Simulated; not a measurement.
Reactions of CH3ClF2Si (`FC(F)([SiH3])Cl`).

Gas-phase electronic energies from the program, PBE0-D4/def2-TZVP geometries. CCSD(T)/CBS is the MP2 limit (def2-TZVPP, def2-QZVPP) plus CCSD(T) − MP2 in def2-TZVPP, frozen cores. This one scheme is used for every species. Functionals use def2-TZVPP. For Br, Ga, Ge outer-core shells are correlated without core-valence functions, which leaves a few kJ/mol of doubt a bond. Scalar relativity is left out up to krypton. Each species was taken in one conformer, which may not be the lowest.

```json
{"reaction": "`FC(F)([SiH3])Cl` + HBr → `FC([SiH3])(Cl)Br` + H–F", "ωB97M-V (kJ/mol)": "16", "B2PLYP (kJ/mol)": "13", "ωB97X-V (kJ/mol)": "19", "CCSD(T)/CBS(def2) (kJ/mol)": "-1"}
{"reaction": "`FC(F)([SiH3])Cl` + `FC1C[SiH2]1` → `FC1([SiH3])C[SiH2]1` + `FC(F)Cl`", "ωB97M-V (kJ/mol)": "-22", "B2PLYP (kJ/mol)": "-22", "ωB97X-V (kJ/mol)": "-22", "CCSD(T)/CBS(def2) (kJ/mol)": "-25"}
{"reaction": "`FC(F)([SiH3])Cl` + H₂ → `FC([SiH3])Cl` + H–F", "ωB97M-V (kJ/mol)": "-63", "B2PLYP (kJ/mol)": "-70", "ωB97X-V (kJ/mol)": "-62", "CCSD(T)/CBS(def2) (kJ/mol)": "-78"}
{"reaction": "`FC(F)([SiH3])Cl` + H₂ → `FC(F)[SiH3]` + HCl", "ωB97M-V (kJ/mol)": "-63", "B2PLYP (kJ/mol)": "-70", "ωB97X-V (kJ/mol)": "-64", "CCSD(T)/CBS(def2) (kJ/mol)": "-66"}
{"reaction": "`FC(F)([SiH3])Cl` + H₂ → `FC(F)Cl` + SiH₄", "ωB97M-V (kJ/mol)": "-45", "B2PLYP (kJ/mol)": "-53", "ωB97X-V (kJ/mol)": "-48", "CCSD(T)/CBS(def2) (kJ/mol)": "-45"}
{"reaction": "`FC(F)([SiH3])Cl` + `[OH][Ga]([OH])[OH]` → `[OH][Ga]([OH])[O][SiH3]` + `FC(F)Cl`", "ωB97M-V (kJ/mol)": "-121", "B2PLYP (kJ/mol)": "-128", "ωB97X-V (kJ/mol)": "-122", "CCSD(T)/CBS(def2) (kJ/mol)": "-124"}
{"reaction": "`FC(F)([SiH3])Cl` → `F[C]F` + `[SiH3]Cl`", "ωB97M-V (kJ/mol)": "96", "B2PLYP (kJ/mol)": "93", "ωB97X-V (kJ/mol)": "105", "CCSD(T)/CBS(def2) (kJ/mol)": "98"}
{"reaction": "`FC(F)([SiH3])Cl` + `[OH][Ge][F]` → `[F][Ge][O][SiH3]` + `FC(F)Cl`", "ωB97M-V (kJ/mol)": "-118", "B2PLYP (kJ/mol)": "-125", "ωB97X-V (kJ/mol)": "-119", "CCSD(T)/CBS(def2) (kJ/mol)": "-121"}
{"reaction": "`FC(F)([SiH3])Cl` + H₂O → `OC(F)(F)Cl` + SiH₄", "ωB97M-V (kJ/mol)": "1", "B2PLYP (kJ/mol)": "3", "ωB97X-V (kJ/mol)": "-3", "CCSD(T)/CBS(def2) (kJ/mol)": "13"}
{"reaction": "`FC(F)([SiH3])Cl` → `FC(F)Cl` + `[SiH2]`", "ωB97M-V (kJ/mol)": "208", "B2PLYP (kJ/mol)": "205", "ωB97X-V (kJ/mol)": "222", "CCSD(T)/CBS(def2) (kJ/mol)": "211"}
```

Largest T1 diagnostic: 0.017, for `F[C]F`.

Wall times of runs on species here (2 to 12 atoms): PBE0-D4/def2-TZVPP single point (21 runs), 0.05 to 5.5 s each on 2 to 4 threads; wB97X-V/def2-TZVPP single point (21 runs), 0.15 to 12 s each on 2 to 4 threads; wB97M-V/def2-TZVPP single point (21 runs), 0.15 to 16 s each on 2 to 4 threads; MP2/def2-QZVPP single point (11 runs), 3.6 to 30 s each on 2 to 4 threads, plus one NVIDIA H100 GPU for one of the runs. They ran on various AMD EPYC and Arm Neoverse processors (where recorded). Some hosts and some GPUs were shared with other jobs. The program was a development build.
